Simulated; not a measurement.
At II, configuration [Hg] 6p3 5f1 (not the ground configuration). Method: scalar-relativistic Kohn-Sham, SCAN, spin-unpolarised, spherical densities, finite nucleus; meta-GGA in the generalised Kohn-Sham scheme; Fermi nuclear charge, rms radius 5.5391 fm; computed with a radial shooting solver on a logarithmic mesh with Libxc functionals.

Unscreened Slater integrals over Kohn-Sham orbitals (eV).

| integral | value |
|---|---|
| F0(5f,5f) | 3.2858 |
| F2(5f,5f) | 1.5482 |
| F4(5f,5f) | 0.97934 |
| F6(5f,5f) | 0.70863 |
| F0(5f,6p) | 4.4793 |
| F2(5f,6p) | 1.1739 |
| G2(5f,6p) | 0.72095 |
| G4(5f,6p) | 0.47347 |
| F0(5f,6s) | 4.5706 |
| G3(5f,6s) | 0.42206 |
| F0(5f,5d) | 4.6787 |
| F2(5f,5d) | 0.52104 |
| F4(5f,5d) | 0.20744 |
| G1(5f,5d) | 0.30998 |
| G3(5f,5d) | 0.18208 |
| G5(5f,5d) | 0.12646 |
| F0(6p,6p) | 10.329 |
| F2(6p,6p) | 5.6380 |
| F0(6p,6s) | 11.361 |
| G1(6p,6s) | 7.0658 |
| F0(6p,5d) | 12.674 |
| F2(6p,5d) | 4.0768 |
| G1(6p,5d) | 1.4241 |
| G3(6p,5d) | 1.2673 |
| F0(6s,6s) | 12.945 |
| F0(6s,5d) | 15.293 |
| G2(6s,5d) | 2.9589 |
| F0(5d,5d) | 21.952 |
| F2(5d,5d) | 11.561 |
| F4(5d,5d) | 7.7810 |

Derived for the open shells (J is the average intra-shell exchange parameter used in DFT+U). 6p: J = F2/5 = 1.128 eV. 5f: F4/F2 = 0.633, F6/F2 = 0.458, J = (286 F2 + 195 F4 + 250 F6)/6435 = 0.1260 eV.

The calculation behind this took 0.21 s of wall time on one thread (processor not recorded).
